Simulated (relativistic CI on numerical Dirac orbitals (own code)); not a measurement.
**Level scheme of Ts24+**

These numbers are calculated, not measured: Dirac-Coulomb-Breit CI, KLI orbitals optimised for each configuration, model QED, unscaled Slater integrals (own radial code, finite nucleus).

Configuration list (outside the closed core [Xe] 4f14 5d10 6p6): 5f7.6s2, 5f9, 5f8.6s, 5f8.7s, 5f5.6s2.7s2, 5f7.7s2. Levels of other configurations are missing.

The lowest level is 5f7.6s2 4D°_7/2, with 21 % of that term; Hund's rules for 5f7.6s2 give 8S° with J = 7/2, of which the calculation keeps J, while another term leads.

| No. | Configuration | Term | J | E (eV) | % | Landé g | jj configuration (%) |
| --- | --- | --- | --- | --- | --- | --- | --- |
| 1 | 5f7.6s2 | 4D° | 7/2 | 0.0000 | 21 | 1.340 | 5f7/2 (86) |
| 2 | 5f7.6s2 | 8S° | 7/2 | 6.8136 | 25 | 1.302 | 5f5/2^5 5f7/2^2 (73) |
| 3 | 5f7.6s2 | 4D° | 5/2 | 10.1124 | 20 | 1.246 | 5f5/2^5 5f7/2^2 (93) |
| 4 | 5f7.6s2 | 4H° | 9/2 | 10.2458 | 23 | 1.138 | 5f5/2^5 5f7/2^2 (97) |
| 5 | 5f7.6s2 | 4K° | 17/2 | 11.4091 | 30 | 1.095 | 5f5/2^5 5f7/2^2 (95) |
| 6 | 5f7.6s2 | 4D° | 7/2 | 11.9983 | 14 | 1.172 | 5f5/2^5 5f7/2^2 (81) |
| 7 | 5f7.6s2 | 2H° | 11/2 | 12.2751 | 17 | 1.090 | 5f5/2^5 5f7/2^2 (91) |
| 8 | 5f7.6s2 | 6P° | 3/2 | 12.7049 | 22 | 1.730 | 5f5/2^5 5f7/2^2 (79) |
| 9 | 5f7.6s2 | 2I° | 13/2 | 12.7706 | 21 | 1.079 | 5f5/2^5 5f7/2^2 (92) |
| 10 | 5f7.6s2 | 2G° | 9/2 | 13.3249 | 16 | 1.123 | 5f5/2^5 5f7/2^2 (91) |
| 11 | 5f7.6s2 | 4K° | 15/2 | 13.9853 | 21 | 1.114 | 5f5/2^5 5f7/2^2 (85) |
| 12 | 5f7.6s2 | 4H° | 11/2 | 15.0385 | 20 | 1.150 | 5f5/2^5 5f7/2^2 (88) |
| 13 | 5f7.6s2 | 4D° | 5/2 | 15.0587 | 19 | 1.094 | 5f5/2^5 5f7/2^2 (81) |
| 14 | 5f7.6s2 | 8S° | 7/2 | 15.9335 | 17 | 1.208 | 5f5/2^4 5f7/2^3 (48) |
| 15 | 5f7.6s2 | 4H° | 13/2 | 16.0238 | 20 | 1.124 | 5f5/2^5 5f7/2^2 (89) |
| 16 | 5f7.6s2 | 2F° | 7/2 | 16.7243 | 18 | 1.118 | 5f5/2^5 5f7/2^2 (67) |
| 17 | 5f7.6s2 | 4D° | 3/2 | 16.7268 | 31 | 0.861 | 5f5/2^5 5f7/2^2 (76) |
| 18 | 5f7.6s2 | 4D° | 1/2 | 17.9042 | 59 | 0.270 | 5f5/2^5 5f7/2^2 (78) |
| 19 | 5f7.6s2 | 4G° | 9/2 | 18.2049 | 21 | 1.069 | 5f5/2^5 5f7/2^2 (68) |
| 20 | 5f7.6s2 | 6D° | 9/2 | 18.7295 | 23 | 1.158 | 5f5/2^4 5f7/2^3 (80) |
| 21 | 5f7.6s2 | 6P° | 5/2 | 19.5755 | 36 | 1.288 | 5f5/2^4 5f7/2^3 (82) |
| 22 | 5f7.6s2 | 6I° | 17/2 | 19.5957 | 35 | 1.072 | 5f5/2^4 5f7/2^3 (93) |
| 23 | 5f7.6s2 | 6I° | 11/2 | 19.8900 | 38 | 1.118 | 5f5/2^4 5f7/2^3 (89) |
| 24 | 5f7.6s2 | 6D° | 7/2 | 20.1932 | 28 | 1.097 | 5f5/2^4 5f7/2^3 (83) |
| 25 | 5f7.6s2 | 6I° | 13/2 | 20.6217 | 41 | 1.106 | 5f5/2^4 5f7/2^3 (84) |
| 26 | 5f7.6s2 | 2F° | 5/2 | 20.7148 | 33 | 0.853 | 5f5/2^5 5f7/2^2 (55) |
| 27 | 5f7.6s2 | 6I° | 15/2 | 20.7647 | 34 | 1.115 | 5f5/2^4 5f7/2^3 (81) |
| 28 | 5f7.6s2 | 6D° | 3/2 | 20.9444 | 18 | 1.322 | 5f5/2^4 5f7/2^3 (91) |
| 29 | 5f7.6s2 | 6D° | 1/2 | 21.3116 | 54 | 2.162 | 5f5/2^4 5f7/2^3 (84) |
| 30 | 5f7.6s2 | 4N° | 19/2 | 21.7566 | 33 | 1.049 | 5f5/2^4 5f7/2^3 (99) |
| 31 | 5f7.6s2 | 2O° | 23/2 | 22.0189 | 42 | 1.052 | 5f5/2^4 5f7/2^3 (99) |
| 32 | 5f7.6s2 | 4G° | 9/2 | 22.0831 | 23 | 1.102 | 5f5/2^4 5f7/2^3 (91) |
| 33 | 5f7.6s2 | 4H° | 13/2 | 22.1000 | 28 | 1.082 | 5f5/2^4 5f7/2^3 (97) |
| 34 | 5f7.6s2 | 6G° | 7/2 | 22.1253 | 31 | 1.115 | 5f5/2^4 5f7/2^3 (94) |
| 35 | 5f7.6s2 | 4K° | 11/2 | 22.3021 | 24 | 1.077 | 5f5/2^4 5f7/2^3 (94) |
| 36 | 5f7.6s2 | 6P° | 3/2 | 22.5822 | 28 | 1.518 | 5f5/2^4 5f7/2^3 (66) |
| 37 | 5f7.6s2 | 4L° | 15/2 | 23.0703 | 31 | 1.040 | 5f5/2^4 5f7/2^3 (93) |
| 38 | 5f7.6s2 | 2F° | 5/2 | 23.0781 | 21 | 1.023 | 5f5/2^4 5f7/2^3 (80) |
| 39 | 5f7.6s2 | 4N° | 21/2 | 23.0886 | 32 | 1.050 | 5f5/2^4 5f7/2^3 (96) |
| 40 | 5f7.6s2 | 4H° | 11/2 | 23.0959 | 34 | 1.080 | 5f5/2^4 5f7/2^3 (96) |
| 41 | 5f7.6s2 | 6G° | 9/2 | 23.4559 | 21 | 1.082 | 5f5/2^4 5f7/2^3 (90) |
| 42 | 5f7.6s2 | 6F° | 5/2 | 23.6949 | 25 | 1.060 | 5f5/2^4 5f7/2^3 (87) |
| 43 | 5f7.6s2 | 6G° | 11/2 | 23.8169 | 22 | 1.070 | 5f5/2^4 5f7/2^3 (91) |
| 44 | 5f7.6s2 | 4G° | 7/2 | 23.9089 | 35 | 0.983 | 5f5/2^4 5f7/2^3 (91) |
| 45 | 5f7.6s2 | 4L° | 13/2 | 24.1786 | 14 | 1.080 | 5f5/2^4 5f7/2^3 (91) |

Energies count from the lowest computed level; ° marks odd parity. Filled j subshells are mostly left out of the jj labels.

The mean weight of the leading LS term, summed over parents, in these 45 levels is 27 %, and that of the leading jj configuration (from the same eigenvectors) 85 %, so jj coupling describes them better and the LS labels are nominal.

At this charge energies of transitions that change n are usually good to better than 1 %, and those within a shell (Δn = 0) to a few per cent. Terms inside the open d or f shell come out 10 to 20 % too wide with unscaled integrals.

LS names give the leading component of a level, which can be under half, so a name can repeat, a term be missing and a line seem to break the LS rules.

Cost: the calculation behind this needed 2.1 s on one thread (processor not recorded).
